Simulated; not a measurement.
Results at the PBE0-D4/def2-TZVP geometry: LUMO energy (B3LYP/def2-TZVPP) -1.84 eV; HOMO–LUMO gap (PBE0/def2-TZVPP) 5.58 eV; LUMO energy (PBE0/def2-TZVPP) -1.65 eV.

Each molecule was computed in one conformer, which needn't be the lowest.

Question: Which molecule gave them?
A. `N#C[S][GeH3]`
B. `C[Si]1([AlH2])CC1`
C. `C=[CH][Al]([CH3])[SiH3]`
D. `C[SiH](O)P`

Answer: C. The others give `C[Si]1([AlH2])CC1`: -2.09, 4.58, -1.91; `C[SiH](O)P`: 0.17, 7.77, 0.46; `N#C[S][GeH3]`: -1.38, 6.75, -1.13.

B3LYP here is the variant with VWN-RPA as its local correlation; programs differ in this.

Wall times of runs on species here: PBE0-D4/def2-TZVP vibrational analysis (2 runs), 95 s to 2.4 min each. They ran on 2 to 4 threads of AMD EPYC 7B13 (where recorded). Some shared hosts; development build.
